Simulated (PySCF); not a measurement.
## Two-component Hartree-Fock for Hs(94+) (hassium, charge +94)

Start: [Ne] 3s2 3p2; 3p1/2 filled at m_j = -1/2, +1/2. Calculated with PySCF 2.14 in an uncontracted even-tempered set (17 s from 45 bohr⁻², ratio 2.4; 15 p from 59 bohr⁻², ratio 2.4; 4 d from 190 bohr⁻², ratio 2.6; 4 f from 290 bohr⁻², ratio 2.6): generalised Hartree-Fock with the X2C-1e Hamiltonian and a Gaussian nucleus; one run each with spin-orbit coupling (SO) switched off, then screened by Boettger's factors.

```tsv
spinor shell	electrons	ε, spin-free (eV)	ε, screened SO (eV)	weight of nominal j (screened SO)	rms radius, screened SO (bohr)
1s1/2	2	-184603.7	-184316.1	1.000	0.0116
2s1/2	2	-44832.5	-44725.3	1.000	0.0470
2p1/2	2	-36922.9	-43800.6	1.000	0.0386
2p3/2	4	-36922.9	-34790.5	1.000	0.0500
3s1/2	2	-17846.9	-17810.3	1.000	0.116
3p1/2	2	-15651.1	-17489.8	1.000	0.108
```

```
   quantity     spin-free   screened SO
E (hartree)  -29104.22727  -29452.51756
        M_J             0             0
       ⟨J²⟩         2.000         0.000
       ⟨L²⟩         2.000         1.429
       ⟨S²⟩         2.000         1.429
```

Breit and QED terms are absent; they matter most for the inner s and p1/2 levels.

Densities and radii are taken from the X2C orbitals without a picture-change correction, which distorts them close to the nucleus.

Without spin-orbit coupling the j labels of p, d and f shells carry no meaning; the spin-free column gives the mean over the occupied spinors of each nl shell.

Of two timed runs behind this, the shorter took 3.8 s of wall time and the longer 7 s, on one thread of AMD EPYC 7R13. The hosts were shared with other jobs. Work shared with other runs, such as the integrals, isn't counted.
